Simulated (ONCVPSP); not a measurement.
Po (Z = 84): excitation energies, all-electron against ONCV

```
Element                 : polonium
Generator               : ONCVPSP 4.0.1
Type                    : optimised norm-conserving Vanderbilt (ONCV)
Functional              : PBE
Relativity              : scalar-relativistic
Frozen core             : [Xe] 4f14
Valence charge          : 16
Reference configuration : 5d10 6s2 6p4
Partial waves           : 6s: rc 1.60 bohr, ncon 5, nbas 9, qcut 3.9 1/bohr, 1 projector; 6p: rc 2.45 bohr, ncon 4, nbas 8, qcut 2.8 1/bohr, 3 projectors, debl 2.5 Ha; 5d: rc 1.60 bohr, ncon 3, nbas 8, qcut 9.9 1/bohr, local
Local potential         : the d channel
Core correction         : Teter function fitted to the true core (icmod 2), fcfact 0.55
```

Energies are relative to the spin-unpolarised reference configuration 5d10 6s2 6p4; without spin polarisation the order of configurations can differ from experiment.

| valence configuration | charge | ΔE all-electron (eV) | error AE − PS (meV) |
| --- | --- | --- | --- |
| 5d10 6s2 6p3 | +1 | 9.210 | -5.1 |
| 5d10 6s2 6p2 | +2 | 26.205 | -18 |
| 5d10 6s2 6p1 | +3 | 51.714 | -42 |

**Question.** What are ΔE and the potential's error for 5d9 6s2 6p5?

**Answer.** ΔE = 29.351 eV all-electron; the error (AE − PS) is -142 meV.

Levels in the configuration 5d10 6s2 6p2:

| level | all-electron (eV) | pseudo (eV) |
| --- | --- | --- |
| 5d | -51.473 | -51.407 |
| 6s | -33.968 | -33.971 |
| 6p | -21.157 | -21.164 |

Note: ghosts flagged at negative energy: s at -127.6 eV; GHOST(+) flagged for p at 137.0 eV. A true bound ghost makes a file unfit for plane-wave use.

The ONCVPSP run behind this took 3.6 s of wall time on one thread (processor not recorded).
